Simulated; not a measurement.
Pr(OMe)3 (C3H9O3Pr). Total charge 0; triplet. Geometry r2SCAN-D4/def2-SVP; atoms count from 1.

```xyz
16

Pr    1.085    0.529   -0.485
O     0.310   -0.731   -1.974
C    -0.421   -1.560   -2.811
H     0.177   -2.428   -3.157
H    -0.771   -1.027   -3.720
H    -1.322   -1.969   -2.310
O     1.611   -0.499    1.267
C     1.685   -1.159    2.484
H     2.722   -1.184    2.876
H     1.346   -2.213    2.405
H     1.058   -0.674    3.260
O    -0.371    1.952    0.007
C    -1.521    2.595    0.442
H    -2.111    3.003   -0.404
H    -1.286    3.447    1.112
H    -2.192    1.917    1.007
```

In the def2 sets Pr takes a core potential; there is no spin–orbit coupling. With an open 4f shell the SCF may have ended on a state above the lowest.

(1) Estimate the Mulliken populations from the PBE0/def2-TZVP orbitals of the program.

(2) Where does the spin sit?

(3) And the Mayer bond orders between heavy atoms (over 0.3)?

## Answers

(1) 
```csv
atom,charge (e),spin (α − β),d electrons
Pr1,1.35,2.06,11.12
O2,-0.57,-0.02,–
C3,-0.18,0.00,–
H4,0.10,0.00,–
H5,0.10,0.00,–
H6,0.10,0.00,–
O7,-0.57,-0.02,–
C8,-0.19,0.00,–
H9,0.10,0.00,–
H10,0.10,0.00,–
H11,0.10,0.00,–
O12,-0.57,-0.02,–
C13,-0.18,0.00,–
H14,0.10,0.00,–
H15,0.10,0.00,–
H16,0.10,0.00,–
```
Mulliken values depend strongly on the basis.

(2) Summed by element: Pr 2.06, O -0.05, C 0.00, H -0.01, of 2 unpaired in all. Largest on single atoms: Pr1 2.06, O7 -0.02, O2 -0.02.

(3) Pr1–O2 0.85 (2.10 Å); Pr1–O7 0.85 (2.10 Å); Pr1–O12 0.86 (2.09 Å); O2–C3 1.00 (1.39 Å); O7–C8 1.01 (1.39 Å); O12–C13 1.01 (1.39 Å).
